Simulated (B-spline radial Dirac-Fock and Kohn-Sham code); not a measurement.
**The M4-N67N67 Auger spectrum of Ra⁷⁺**

System: radium as Ra⁷⁺, [Xe] 4f14 5d10 6s2 6p1.

Input of the calculation (task.json; shells as n, l, electrons):

```json
{"items": [{
  "Z": 88,
  "q": 7,
  "cfg": [[1, 0, 2], [2, 0, 2], [2, 1, 6], [3, 0, 2], [3, 1, 6], [3, 2, 10], [4, 0, 2], [4, 1, 6], [4, 2, 10], [4, 3, 14], [5, 0, 2], [5, 1, 6], [5, 2, 10], [6, 0, 2], [6, 1, 1]],
  "A": 226,
  "rrms": 5.7211,
  "do": ["binding", "quiet", "double"]
}]}
```

Launch: `python xray_run.py task.json out`

Level of theory: multi-electron Dirac-Fock with separately optimised hole states, Breit and Lamb-shift corrections added in first order; a radial atomic solver. The two-hole levels come from diagonalising the Coulomb interaction among the jj configurations; intensities are independent-particle Coulomb rates. Kinetic energies are from the vacuum level. The model has no electron correlation. Open outer shells are spectators and are not coupled to the holes.

```tsv
kinetic energy (eV)	J	leading jj holes (weight)	leading LS term (weight)	intensity (%)
2529.6	0	N6N6 (0.89)	¹S0 (0.75)	0.8
2540.8	2	N6N6 (0.88)	¹D2 (0.49)	4.1
2545.1	1	N6N7 (1.00)	³P1 (1.00)	0.5
2545.6	4	N6N6 (0.98)	³H4 (0.63)	20.5
2546.4	6	N6N7 (0.96)	¹I6 (0.97)	50.8
2548.1	2	N6N7 (0.80)	³P2 (0.56)	1.3
2548.5	0	N7N7 (0.89)	³P0 (0.75)	0.0
2552.5	3	N6N7 (1.00)	³F3 (1.00)	2.6
2552.9	4	N6N7 (0.98)	³F4 (0.35)	7.4
2554.5	5	N6N7 (1.00)	³H5 (1.00)	11.1
2556.0	2	N7N7 (0.91)	¹D2 (0.50)	0.2
2560.6	4	N7N7 (1.00)	³F4 (0.60)	0.2
2562.0	6	N7N7 (0.96)	³H6 (0.97)	0.5
```

The strongest line, by its leading LS label ¹I6, lies at 2546.4 eV. The mean weight of the leading component is 0.94 in jj and 0.74 in LS coupling, so jj labels describe these levels better.

Run: 68 s of CPU time on 1 thread of Intel(R) Xeon(R) Platinum 8488C (shared host), peak memory 0.60 GiB.
